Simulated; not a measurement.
`CN[Si](F)(Cl)OC` + `NC(O)O` → `CN[Si](O)(F)Cl` + `COC(N)O`  (formal exchange of groups at the Si–O bond)

Isolated molecules relaxed with PBE0-D4/def2-TZVP; ΔE leaves out vibrations. CCSD(T)/CBS adds triple-zeta CCSD(T) − MP2 to the extrapolated MP2 energy (def2 sets, frozen cores). Functionals use def2-TZVPP. One conformer a species, not always the lowest.

```
             level  ΔE (kJ/mol)  difference from CCSD(T)/CBS
            PBE-D4         -7.2                          0.9
         r2SCAN-D4         -9.1                         -1.0
           ωB97X-V         -7.3                          0.8
               PBE         -8.6                         -0.5
              PBE0         -8.5                         -0.4
SCS-MP2/def2-TZVPP         -8.1                          0.0
     HF/def2-QZVPP         -6.7                          1.4
    MP2/def2-QZVPP         -8.9                         -0.8
SCS-MP2/def2-QZVPP         -7.9                          0.2
    CCSD/CBS(def2)         -7.8                          0.3
       CCSD(T)/CBS         -8.1                            0
```

Largest T1 diagnostic among the species: 0.011.

CCSD(T)/CBS has its own doubt, a few kJ/mol and more with outer-core shells, so smaller differences from it don't rank the levels.

Wall-clock times of runs on species here (9 to 14 atoms): PBE-D4/def2-TZVPP single point (4 runs), 1.6 to 14 s each on 2 to 4 threads, plus one NVIDIA H100 GPU for one of the runs; PBE0-D4/def2-TZVP vibrational analysis, 80 s on 2 threads. They ran on various AMD EPYC, Arm Neoverse and Intel Xeon processors. The hosts and some GPUs were shared, so the times are rough. The program was a development build.
